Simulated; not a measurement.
# Nudged elastic band run: Al₃₀HCl

The input (input.yaml):

```yaml
crystal:
  lattice:
    - [5.727565, 0.0, 0.0]
    - [0.0, 8.591347, 0.0]
    - [0.0, 0.0, 21.1]
  atoms:
    - { symbol: Al, position: [0.0, 0.0, 0.0473934] }
    - { symbol: Al, position: [0.5, 0.0, 0.0473934] }
    - { symbol: Al, position: [0.0, 0.3333333, 0.0473934] }
    - { symbol: Al, position: [0.5, 0.3333333, 0.0473934] }
    - { symbol: Al, position: [0.0, 0.6666667, 0.0473934] }
    - { symbol: Al, position: [0.5, 0.6666667, 0.0473934] }
    - { symbol: Al, position: [0.2499906, 0.16657498, 0.14627845] }
    - { symbol: Al, position: [0.74997392, 0.16658896, 0.14625917] }
    - { symbol: Al, position: [0.24997755, 0.4999883, 0.14624417] }
    - { symbol: Al, position: [0.74999266, 0.49998104, 0.14631493] }
    - { symbol: Al, position: [0.24999144, 0.83338332, 0.14627082] }
    - { symbol: Al, position: [0.74997101, 0.83338624, 0.14625716] }
    - { symbol: Al, position: [5.969e-05, -3.02e-05, 0.23913441] }
    - { symbol: Al, position: [0.49989309, -3.429e-05, 0.23914063] }
    - { symbol: Al, position: [6.944e-05, 0.33320441, 0.23916599] }
    - { symbol: Al, position: [0.49985841, 0.33320077, 0.23916382] }
    - { symbol: Al, position: [6.363e-05, 0.6667677, 0.23916397] }
    - { symbol: Al, position: [0.49986174, 0.6667741, 0.23916392] }
    - { symbol: Al, position: [0.24995345, 0.166439, 0.33210834] }
    - { symbol: Al, position: [0.74997679, 0.16634803, 0.33202727] }
    - { symbol: Al, position: [0.24994312, 0.49999728, 0.33194088] }
    - { symbol: Al, position: [0.74992296, 0.49999536, 0.33210377] }
    - { symbol: Al, position: [0.24994622, 0.83353268, 0.33211017] }
    - { symbol: Al, position: [0.74998122, 0.83359133, 0.33203364] }
    - { symbol: Al, position: [-0.00013843, -4.366e-05, 0.43108834] }
    - { symbol: Al, position: [0.50000071, -4.205e-05, 0.43104993] }
    - { symbol: Al, position: [-3.814e-05, 0.33308826, 0.43091172] }
    - { symbol: Al, position: [0.499998, 0.33315648, 0.43088343] }
    - { symbol: Al, position: [-6.087e-05, 0.66686148, 0.43094754] }
    - { symbol: Al, position: [0.50001631, 0.66679696, 0.43092432] }
    - { symbol: Cl, position: [0.24753539, 0.49811119, 0.61005892] }
    - { symbol: H, position: [0.2498, 0.49575615, 0.54830574] }
basis:
  ecutwfc: 420.0
kpoints:
  mp_grid: { grid: [4, 3, 1] }
hamiltonian:
  xc: pbe
  pseudopotentials: { kind: paw, paw: { folder: soft_1 } }
scf:
  occupations: { method: gaussian, width: 0.05 }
  lower_state_search: "off"
neb:
  images: 5
  f_tol: 0.05
  initial_path: idpp
  max_iterations: 45
  spring: 2.0
  constraints: [{ sites: [0, 1, 2, 3, 4, 5] }]
  final_atoms:
    - { symbol: Al, position: [0.0, 0.0, 0.04739336] }
    - { symbol: Al, position: [0.49999999, 0.0, 0.04739336] }
    - { symbol: Al, position: [0.0, 0.33333335, 0.04739336] }
    - { symbol: Al, position: [0.49999999, 0.33333335, 0.04739336] }
    - { symbol: Al, position: [0.0, 0.6666667, 0.04739336] }
    - { symbol: Al, position: [0.49999999, 0.6666667, 0.04739336] }
    - { symbol: Al, position: [0.25121469, 0.1680838, 0.14631848] }
    - { symbol: Al, position: [0.74902103, 0.16807953, 0.14625284] }
    - { symbol: Al, position: [0.25288572, 0.49954792, 0.14631549] }
    - { symbol: Al, position: [0.7473682, 0.49959272, 0.14626317] }
    - { symbol: Al, position: [0.25101712, 0.83080479, 0.14605223] }
    - { symbol: Al, position: [0.74928177, 0.83076909, 0.14602312] }
    - { symbol: Al, position: [2.071e-05, -0.00194274, 0.23907536] }
    - { symbol: Al, position: [0.50025936, -0.00273544, 0.23815595] }
    - { symbol: Al, position: [-3.027e-05, 0.33677674, 0.23988516] }
    - { symbol: Al, position: [0.50027039, 0.33687026, 0.23923065] }
    - { symbol: Al, position: [0.00013423, 0.6648387, 0.24088534] }
    - { symbol: Al, position: [0.50029615, 0.66521391, 0.2406864] }
    - { symbol: Al, position: [0.24946327, 0.16764849, 0.32902516] }
    - { symbol: Al, position: [0.75066131, 0.16767786, 0.32910707] }
    - { symbol: Al, position: [0.25331509, 0.50021187, 0.33515799] }
    - { symbol: Al, position: [0.7472454, 0.50030146, 0.33526953] }
    - { symbol: Al, position: [0.253645, 0.83374399, 0.33253356] }
    - { symbol: Al, position: [0.74623282, 0.83364187, 0.33261576] }
    - { symbol: Al, position: [-0.00012619, 0.00410007, 0.4270499] }
    - { symbol: Al, position: [0.49997303, 0.0030189, 0.42956413] }
    - { symbol: Al, position: [0.00061314, 0.33063725, 0.42640588] }
    - { symbol: Al, position: [0.50022982, 0.32114308, 0.43270069] }
    - { symbol: Al, position: [0.00025835, 0.66811513, 0.42697166] }
    - { symbol: Al, position: [0.49995308, 0.66826926, 0.43525248] }
    - { symbol: Cl, position: [0.50092653, 0.48907552, 0.52343282] }
    - { symbol: H, position: [0.50056466, 0.8400637, 0.48143454] }
  order_check: true
```

Command:

```bash
$ dft run input.yaml --threads 4 --pin off --max-ram 10240MiB --backend cpu --events-out ev --progress --plain --runs-dir out
```

Output, in part (warnings, iteration lines):

```
NEB end point (image 6): max|allowed force component| = 5.566e-3 eV/Å (the criterion of neb.relax_end_points is 1.000e-2)
NEB iter   1: max|band force component| = 2.827e0 eV/Å  barrier→ = 2.0713 eV  barrier← = 3.0012 eV  Δτ_max = 0.2000 Å  (76 SCF iters)
NEB iter   2: max|band force component| = 2.096e0 eV/Å  barrier→ = 1.3114 eV  barrier← = 2.2413 eV  Δτ_max = 0.2000 Å  (42 SCF iters)
NEB iter   3: max|band force component| = 4.882e0 eV/Å  barrier→ = 0.9059 eV  barrier← = 1.8359 eV  Δτ_max = 0.1053 Å  (44 SCF iters)
NEB iter   4: max|band force component| = 8.810e-1 eV/Å  barrier→ = 0.7517 eV  barrier← = 1.6817 eV  Δτ_max = 0.2000 Å  (38 SCF iters)
NEB iter   5: max|band force component| = 6.964e-1 eV/Å  barrier→ = 0.6108 eV  barrier← = 1.5408 eV  Δτ_max = 0.2000 Å  (38 SCF iters)
NEB iter   6: max|band force component| = 5.905e-1 eV/Å  barrier→ = 0.5160 eV  barrier← = 1.4459 eV  Δτ_max = 0.2000 Å  (40 SCF iters)
NEB iter   7: max|band force component| = 7.466e-1 eV/Å  barrier→ = 0.3764 eV  barrier← = 1.3063 eV  Δτ_max = 0.1038 Å  (37 SCF iters)
NEB iter   8: max|band force component| = 6.225e-1 eV/Å  barrier→ = 0.1792 eV  barrier← = 1.1091 eV  Δτ_max = 0.2000 Å  (37 SCF iters)
[... lines left out ...]
NEB iter  25: max|band force component| = 1.633e-1 eV/Å  barrier→ = 0.2849 eV  barrier← = 1.2148 eV  CI = image 2  Δτ_max = 0.1372 Å  (27 SCF iters)
NEB iter  26: max|band force component| = 7.965e-2 eV/Å  barrier→ = 0.2849 eV  barrier← = 1.2148 eV  CI = image 2  Δτ_max = 0.1737 Å  (26 SCF iters)
NEB iter  27: max|band force component| = 7.898e-2 eV/Å  barrier→ = 0.2849 eV  barrier← = 1.2148 eV  CI = image 2  Δτ_max = 0.1169 Å  (27 SCF iters)
```

The forces met the threshold. The profile has 2 maxima (images 2, 5) with wells between them (image 4): this band takes more than one step, which may be the mechanism or a detour left from its start path. By the program's own check the climbing image is of a kind that is not told: the force calls were inconclusive, a negative curvature could not be distinguished from the path's own, the only one lies far off the path, or fixed occupations may fill a level only in part (lowest curvatures found: -1.93 and 0.07 eV/Å²). Limits of this set-up: coarse k mesh, slab without dipole correction, no dispersion correction for a molecule that may bind weakly, a typed lattice constant that wasn't relaxed here.

Final band (atoms are numbered from 1 in the order of the input):

```tsv
image	path coordinate (Å)	energy (eV)	Cl31–H32 (Å)	Al28–Cl31 (Å)	Al30–Cl31 (Å)
0	0.00	0.000	1.30	4.29	4.30
1	1.59	0.009	1.31	4.01	4.12
2	3.19	0.285	1.53	2.58	3.52
3	4.96	-0.830	3.04	2.19	3.55
4	6.72	-0.863	3.24	2.42	3.83
5	8.49	-0.821	4.42	2.26	3.75
6	10.25	-0.930	3.14	2.40	2.41
```

Run time: 63 min on 4 threads of Arm Neoverse V2 (shared host), peak memory 5.2 GiB.
